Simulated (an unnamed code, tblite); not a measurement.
Removing and adding an electron: Nb(OEt)5 (C₁₀H₂₅NbO₅). The state is a singlet with charge 0. Geometry: PBE-D4/def2-SVP. The unnamed code, gas phase; energy differences of separate SCF runs; the oxidised species was run as a doublet alone; the reduced species was run as a doublet alone.

```xyz
41

Nb    0.307   -0.126    0.236
O     0.278   -0.182    2.147
C    -0.058    0.155    3.461
C    -0.508    1.608    3.584
H    -0.855   -0.532    3.834
H     0.834   -0.023    4.107
H    -0.734    1.861    4.640
H     0.283    2.292    3.218
H    -1.421    1.792    2.981
O     0.087    0.021   -1.684
C    -0.903    0.017   -2.677
C    -0.722   -1.144   -3.649
H    -1.898   -0.052   -2.176
H    -0.874    0.985   -3.232
H    -1.511   -1.129   -4.428
H     0.265   -1.091   -4.153
H    -0.783   -2.113   -3.112
O    -1.617   -0.394    0.195
C    -2.577   -0.795    1.149
C    -2.416   -2.255    1.557
H    -2.526   -0.139    2.050
H    -3.585   -0.635    0.701
H    -3.210   -2.555    2.272
H    -2.480   -2.918    0.670
H    -1.431   -2.420    2.040
O     1.474   -1.625    0.047
C     2.236   -2.184   -1.005
C     3.631   -1.576   -1.072
H     2.301   -3.283   -0.833
H     1.700   -2.025   -1.970
H     4.224   -2.048   -1.882
H     3.575   -0.486   -1.275
H     4.171   -1.721   -0.115
O     1.092    1.628    0.227
C     1.198    2.651   -0.741
C    -0.011    3.577   -0.711
H     2.130    3.225   -0.531
H     1.306    2.194   -1.753
H     0.101    4.395   -1.453
H    -0.938    3.017   -0.954
H    -0.136    4.033    0.292
```

In the def2 sets Nb takes a core potential; there is no spin–orbit coupling. The xTB rows come from tblite. B3LYP takes the VWN-RPA correlation. Single mean-field runs in def2-TZVP are fitted with def2-universal-jkfit. HOMO above LUMO, or a gap near zero within one spin, warns that the state may not be the lowest or that an electron is smeared out.

Q: Estimate orbital energies and vertical ionisation energies and electron affinities at: GFN1-xTB; GFN2-xTB; PBE-D4/def2-TZVP; B3LYP-D4/def2-TZVP; PBE0-D4/def2-TZVP.

A: 
```
             level  −HOMO (eV)  vertical IE (eV)  −LUMO (eV)  vertical EA (eV)  HOMO–LUMO gap (eV)  IE − EA (eV)                                                                                                               remarks
          GFN1-xTB       11.07             13.13        8.08              5.65                2.99          7.48                                                                                                                     –
          GFN2-xTB       10.32             12.42        6.65              4.11                3.68          8.31                                                                                                                     –
  PBE-D4/def2-TZVP        5.99              8.17        1.83             -0.52                4.16          8.69  HOMO above zero (-1 doublet), gap within one spin near zero (+1 doublet), gap within one spin near zero (-1 doublet)
B3LYP-D4/def2-TZVP        7.25              8.86        1.29             -0.23                5.96          9.09                                                                                          HOMO above zero (-1 doublet)
 PBE0-D4/def2-TZVP        7.48              8.89        1.08             -0.22                6.40          9.11                                                                                          HOMO above zero (-1 doublet)
```

Relaxing the reduced species (PBE-D4/def2-SVP) changes its energy by -0.69 eV at PBE-D4/def2-TZVP, so the adiabatic electron affinity to this nearest minimum is 0.16 eV. At PBE0-D4/def2-TZVP it is 0.38 eV. The highest occupied level of the relaxed charge -1 doublet lies above zero (up to 1.60 eV). By energy differences its removal costs 0.16 eV (each at its own geometry, to the charge 0 singlet, at PBE-D4/def2-TZVP); self-interaction error and the lack of diffuse functions both raise the level.     A HOMO above zero means that the electron is unbound at that level or that self-interaction error raises the level; the energy of removing that electron tells which. Raw xTB energy differences between charge states are shifted by several eV; the methods need an empirical correction for them. Sets without diffuse functions give affinities that are too small. A negative affinity means that the extra electron isn't bound; its size then hangs on the basis.

Wall time of the runs with 41 atoms in the input: PBE-D4/def2-TZVP single point in the unnamed code (4 runs), 15 to 19 s each on one NVIDIA H100 GPU, with 2 threads; PBE0-D4/def2-TZVP single point in the unnamed code (3 runs), 15 to 27 s each on one NVIDIA H100 GPU, with 2 threads; B3LYP-D4/def2-TZVP single point in the unnamed code (3 runs), 19 to 21 s each on one NVIDIA H100 GPU, with 2 threads. They ran on 2 threads of AMD EPYC 7R13, plus one NVIDIA H100 GPU. The hosts and some GPUs were shared, and the unnamed code was a development build.
